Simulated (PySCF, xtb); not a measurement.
Ga2(mu-F)2(H)4 (F₂Ga₂H₄), SMILES [F][GaH2].[F][GaH2] (of the two monomers; the molecule is their bridged dimer), neutral, multiplicity 1.

GFN2-xTB (xtb) at its own geometry gives an orbital gap of 6.30 eV and a dipole moment of 0.00 D.

The structure is a stationary point at B3LYP-D3(BJ)/def2-SVP. The isomer is the one that the SMILES or the coordinates give; other isomers of the formula were not compared.

Q: What does PBE/def2-TZVP (PySCF) give? (The exact figures need the calculation; the answer reports its results.)

A: gap 5.79 eV (levels -7.42 and -1.63 eV), dipole 0.00 D.
